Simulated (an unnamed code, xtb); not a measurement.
**Isomers of C2H10AlNSi in order of energy**

5 gas-phase structures of C2H10AlNSi, from a drawn sample of its isomers (lower ones may exist). Each was relaxed with GFN2-xTB; where two conformers were screened, the lower at r2SCAN-D4/def2-SVP//GFN2-xTB is listed:

A. a singlet given by its coordinates
B. `[CH3][Al]([SiH3])[CH2]N`, a singlet
C. a singlet given by its coordinates
D. `[CH3][AlH][C@@H](N)[SiH3]`, a singlet
E. `[CH3][Al]([NH2])[CH2][SiH3]`, a singlet

A (Å):

```csv
atom,x (Å),y (Å),z (Å)
C,-0.0761,0.6305,0.9418
C,-1.3933,-2.4060,-0.0778
Al,-1.5612,-0.4360,0.1512
N,-0.1587,0.8343,-0.5705
Si,-0.0413,-2.9810,-1.2802
H,0.7503,0.9571,-1.0133
H,-0.6798,1.6939,-0.7332
H,0.1046,1.5814,1.4517
H,0.8044,0.0021,1.1254
H,-2.8708,0.3159,-0.1815
H,-1.2043,-2.8778,0.8958
H,-2.3553,-2.8085,-0.4206
H,-0.2942,-2.4432,-2.6242
H,0.0055,-4.4477,-1.3721
H,1.2829,-2.5193,-0.8403
```

Close contacts (Å): C1–Al3 1.99, C1–N4 1.53, C2–Al3 1.99, C2–Si5 1.90, Al3–N4 2.03, C1–H8 1.09, C1–H9 1.10, C2–H11 1.10, C2–H12 1.10, Al3–H10 1.55, N4–H6 1.02, N4–H7 1.02, Si5–H13 1.47, Si5–H14 1.47, Si5–H15 1.47.

C (Å):

```xyz
15

C     0.3240   -0.4485    1.2045
C     0.3675    1.5284   -1.6872
Al    1.1866    0.9078    0.0374
N     0.2409    2.5764   -0.5651
Si    0.7165    2.3352   -3.3593
H    -0.5231   -0.0794    1.7927
H     1.0492   -0.8503    1.9208
H    -0.0523   -1.3015    0.6286
H     2.6081    1.4414    0.3253
H    -0.6154    1.0336   -1.7363
H     0.9860    3.2582   -0.6993
H    -0.6351    3.0961   -0.6031
H     0.6891    1.3272   -4.4158
H     2.0148    3.0174   -3.2892
H    -0.2939    3.3729   -3.6432
```

Close contacts (Å): C1–Al3 1.99, C2–Al3 2.01, C2–N4 1.54, C2–Si5 1.89, Al3–N4 2.01, C1–H6 1.10, C1–H7 1.10, C1–H8 1.10, C2–H10 1.10, Al3–H9 1.55, N4–H11 1.02, N4–H12 1.02, Si5–H13 1.46, Si5–H14 1.47, Si5–H15 1.48.

Which do you expect lowest at r2SCAN-D4/def2-SVP//GFN2-xTB, and how would the others follow?

Calculated order at r2SCAN-D4/def2-SVP//GFN2-xTB: E (0.0), A (152.6), C (164.8), B (208.4), D (221.1) kJ/mol.

Energies above the lowest of each column, in kJ/mol; the last columns are at r2SCAN-D4/def2-SVP geometries and were run for some of them only (a dash: not run or not comparable):

```csv
structure,GFN2-xTB,HF/STO-3G,r2SCAN-D4/def2-SVP//GFN2-xTB,r2SCAN-D4/def2-SVP,CCSD(T)/def2-SVP + ΔMP2/def2-TZVPP
E,0.0,0.0,0.0,0.0,0.0
A,80.9,158.1,152.6,140.5,152.0
C,72.0,167.4,164.8,–,–
B,155.6,180.0,208.4,–,–
D,121.2,201.7,221.1,–,–
```

Every level run on E puts it lowest or level with the lowest. Some further structures that were screened fall inside this span and aren't listed. Flexible structures stand in one conformer each, not always the lowest. E keeps a small imaginary mode. Frequencies (GFN2-xTB) were run for A, E alone. The ΔMP2 step shifts differences by up to 16.5 kJ/mol, which makes them less sure. ΔMP2 is the change of the MP2 energy from the smaller to the larger basis.

Over these structures GFN2-xTB departs from r2SCAN-D4/def2-SVP//GFN2-xTB by 29.6 kJ/mol on average once a common shift is removed. The r2SCAN-D4/def2-SVP//GFN2-xTB energy: about 5.1 s on a shared host (unnamed code, xtb 6.7.1).

Hardware used for the timed runs behind this: 2 threads of AMD EPYC (Zen 3). The machines were shared, and the unnamed code was a development build.
